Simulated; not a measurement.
Question: Neutral bohrium, [Rn] 5f14 6d5 7s2. Method: non-relativistic Kohn-Sham, exchange-only B88, spin-polarised, spherical densities, point nucleus; computed with a radial shooting solver on a logarithmic mesh with Libxc functionals. Every spin shell is full or empty, so the densities are truly spherical. Functionals are evaluated on that one density, not self-consistently. Rank these exchange functionals by their error against the exact value of the orbitals, and give that value: LDA, PBE, PBEsol, revPBE, RPBE, WC, SOGGA, r2SCAN.

Answer: Exact: -553.015 hartree. From best to worst, with 100 (|E| - |E exact|)/|E exact| (equal figures are ties): RPBE -0.24, r2SCAN -0.25, revPBE -0.27, PBE -0.33, WC -0.55, PBEsol -1.60, SOGGA -1.60, LDA -3.33.

Time and hardware: the run behind this took 0.24 s of wall time on one thread (processor not recorded).
